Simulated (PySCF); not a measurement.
# Computed vibrations of [Tm(NC)3]−

[Tm(NC)3]− (singlet in the valence; each metal's 4f electrons, 13 of them, lie in its core potential, out of spins and levels). PySCF 2.14.0, RKS PBE0, Tm lcecp-0-SVP with ECP59, N def2-SVP, C def2-SVP; non-relativistic Hamiltonian with scalar-relativistic core potentials where named; density fitting; no spin-orbit coupling. Central differences of gradients.

```xyz
7

Tm    0.0000    0.0000    0.0000
N     2.3932    0.0000    0.0000
C     3.5728    0.0000    0.0000
N    -1.1966    2.0725    0.0000
C    -1.7864    3.0942    0.0000
N    -1.1966   -2.0725    0.0000
C    -1.7864   -3.0941    0.0000
```

Run from Python with OMP_NUM_THREADS=2. Where DIIS fails, smearing, a level shift and second-order steps follow.
It took 66 s on 2 threads of Intel(R) Xeon(R) Platinum 8488C (Sapphire Rapids), with other jobs on the host.

(1) What are the harmonic wavenumbers and infrared intensities?

(2) Is this a minimum?

An lcecp potential fixes the number of 4f electrons, so in runs with it no electron can move into or out of that shell.

Results:

(1) Modes are labelled in D3h; negative numbers are unstable modes, those under 60 cm⁻¹ near the noise; a finer grid moves soft modes by up to 10 cm⁻¹.
```json
{"cm⁻¹": "41", "km/mol": "50.8", "symmetry": "a2''"}
{"cm⁻¹": "44", "km/mol": "19.8", "symmetry": "e'"}
{"cm⁻¹": "44", "km/mol": "19.8", "symmetry": "e'"}
{"cm⁻¹": "68", "km/mol": "0.0", "symmetry": "e''"}
{"cm⁻¹": "68", "km/mol": "0.0", "symmetry": "e''"}
{"cm⁻¹": "83", "km/mol": "19.9", "symmetry": "a2''"}
{"cm⁻¹": "87", "km/mol": "0.0", "symmetry": "a2'"}
{"cm⁻¹": "122", "km/mol": "2.7", "symmetry": "e'"}
{"cm⁻¹": "122", "km/mol": "2.7", "symmetry": "e'"}
{"cm⁻¹": "295", "km/mol": "0.0", "symmetry": "a1'"}
{"cm⁻¹": "301", "km/mol": "126.6", "symmetry": "e'"}
{"cm⁻¹": "301", "km/mol": "126.6", "symmetry": "e'"}
{"cm⁻¹": "2184", "km/mol": "245.8", "symmetry": "e'"}
{"cm⁻¹": "2184", "km/mol": "245.8", "symmetry": "e'"}
{"cm⁻¹": "2189", "km/mol": "0.0", "symmetry": "a1'"}
```

(2) Yes, within the noise of the softest modes. Ideal gas at 298.15 K and 1 bar: S = 467.2 J/(mol K), Cp = 128.2 J/(mol K), H − H(0 K) = 31.8 kJ/mol (rigid rotor, harmonic modes, spin degeneracy alone, that of the 4f electrons in the core included; the modes under 60 cm⁻¹ make these uncertain).
